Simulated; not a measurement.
Consider the formal exchange of groups at the Al–C bond: `BN([SiH3])[CH2][AlH2]` + `C#CSC` → `CSC#[C][AlH2]` + `BN(C)[SiH3]`.

Calculated with an electronic-structure code (gas phase, PBE0-D4/def2-TZVP geometries, no zero-point term in ΔE). CBS: MP2 limit from def2 TZ/QZ plus the TZ coupled-cluster correction, frozen cores. DFT in def2-TZVPP. B3LYP here is the variant with VWN-RPA as its local correlation; programs differ in this. One conformer a species, not always the lowest. Close contacts that the SMILES don't draw, and that count in the energies: H···Al 1.95 Å in `BN([SiH3])[CH2][AlH2]`.

| level | ΔE (kJ/mol) | difference from CCSD(T)/CBS |
| --- | --- | --- |
| PBE-D4 | -61.6 | 2.8 |
| r2SCAN-D4 | -69.1 | -4.7 |
| PBE0-D4 | -62.9 | 1.5 |
| ωB97X-V | -64.6 | -0.2 |
| ωB97M-V | -62.5 | 1.9 |
| B2PLYP | -74.5 | -10.1 |
| PBE | -65.4 | -1.0 |
| r2SCAN | -70.0 | -5.6 |
| B3LYP | -76.4 | -12.0 |
| HF/def2-TZVPP | -89.9 | -25.5 |
| MP2/def2-TZVPP | -69.8 | -5.4 |
| CCSD/def2-TZVPP | -68.5 | -4.1 |
| CCSD(T)/def2-TZVPP | -66.8 | -2.4 |
| HF/def2-QZVPP | -89.2 | -24.8 |
| MP2/def2-QZVPP | -68.2 | -3.8 |
| CCSD/CBS(def2) | -66.1 | -1.7 |
| CCSD(T)/CBS | -64.4 | 0 |

Largest T1 diagnostic among the species: 0.013.

In def2-TZVPP, CCSD(T) changes the Hartree–Fock value by +23.1 kJ/mol (the triples alone add +1.7 kJ/mol) and MP2 changes it by +20.1 kJ/mol. The D4 term adds +6.2 kJ/mol with B3LYP and +3.3 kJ/mol with PBE0; it sums over pairs of atoms, weighted by their polarisabilities, and B3LYP, whose exchange is more repulsive, gets the larger term.

CCSD(T)/CBS has its own doubt, a few kJ/mol and more with outer-core shells, so smaller differences from it don't rank the levels.

Wall-clock times of runs on species here (8 to 14 atoms): PBE-D4/def2-TZVPP single point (4 runs), 2.2 to 4.5 s each; wB97X-V/def2-TZVPP single point (4 runs), 7 to 14 s each; MP2/def2-QZVPP single point (4 runs), 16 to 44 s each; CCSD(T)/def2-TZVPP single point (4 runs), 47 s to 17 min each. They ran on 2 to 4 threads of Arm Neoverse V1 (where recorded). Some hosts were shared with other jobs. The program was a development build.
